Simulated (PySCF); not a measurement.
Some cells of this table were withheld.

```csv
no.,species (SMILES),atoms,electrons,dipole moment (D),HOMO energy (eV),LUMO energy (eV),smallest rotational constant (GHz)
1,PCCPc1ccco1,19,84,2.13,-6.00,-0.13,?
2,CCN1[SiH2]CN[Si@H]1C,22,80,0.51,?,0.66,0.861
3,CC(C)(C)PCC#N,20,70,2.79,-7.31,0.13,?
4,CC[C@@H]1C(F)(F)[C@]1(F)Cl,15,80,?,-8.27,0.03,0.977
5,C#CP(C)CN(C)C,20,70,0.67,-5.86,0.10,?
6,O=CC1=COC=CO1,12,58,?,-6.17,-2.01,1.236
```

Levels: PBE0/pcSseg-1 for dipole moment, HOMO energy and LUMO energy; GFN2-xTB for smallest rotational constant. Geometries: GFN2-xTB. Species are written as SMILES; each is one conformer at its optimised geometry, gas phase, non-relativistic unless stated. Electronic properties by PySCF.

Dipoles, sizes and rotational constants follow the conformer. The torsions of the flexible species, by atom-mapped SMILES:
- `[PH2:1][CH2:2][CH2:3][PH:4][c:5]1[cH:6][cH:7][cH:8][o:9]1`: P1–C2–C3–P4 34°, C2–C3–P4–C5 172°, C3–P4–C5–C6 118°, H–P1–C2–C3 76°, H–P1–C2–C3 168°
- `[CH3:1][C:2]([CH3:3])([CH3:4])[PH:5][CH2:6][C:7]#[N:8]`: C1–C2–P5–C6 81°, C2–P5–C6–C7 -53°
- `[CH3:1][CH2:2][C@@H:3]1[C:4]([F:5])([F:6])[C@:7]1([F:8])[Cl:9]`: C1–C2–C3–C4 155°
- `[CH:1]#[C:2][P:3]([CH3:4])[CH2:5][N:6]([CH3:7])[CH3:8]`: C2–P3–C5–N6 89°, P3–C5–N6–C7 -65°
- `[O:1]=[CH:2][C:3]1=[CH:4][O:5][CH:6]=[CH:7][O:8]1`: O1–C2–C3–C4 0°

The conformers of `CCN1[SiH2]CN[Si@H]1C` aren't listed.

Problem. Row 1: the smallest rotational constant?

Solution. 0.489 GHz.

Problem. Row 2: the HOMO energy?

Solution. -6.43 eV.

Problem. What is the smallest rotational constant in row 3?

Solution. 1.066 GHz.

Problem. Row 4: the dipole moment?

Solution. 2.67 D.

Problem. What is the smallest rotational constant in row 5?

Solution. 0.949 GHz.

Problem. Row 6: the dipole moment?

Solution. 3.45 D.

Problem. In the completed table, which rows hold the lowest and the highest dipole moment, and what is the mean?

Solution. Row 2 the lowest (0.51 D), row 6 the highest (3.45 D); the mean over the 6 rows is 2.04 D.

Problem. In the completed table, which rows hold the lowest and the highest LUMO energy, and what is the mean?

Solution. Row 6 the lowest (-2.01 eV), row 2 the highest (0.66 eV); the mean over the 6 rows is -0.20 eV.

Problem. What is the HOMO–LUMO gap, row by row?

Solution. row 1: 5.87, row 2: 7.09, row 3: 7.44, row 4: 8.30, row 5: 5.96, row 6: 4.16 eV.

Time and hardware: 6 timed runs behind this (PBE0/pcSseg-1 NMR shielding; inputs of 12 to 22 atoms) took 15 s to 1.8 min of wall time each (median 71 s), on one thread of various AMD EPYC and Arm Neoverse processors (where recorded). Some hosts were shared, so the times are rough.
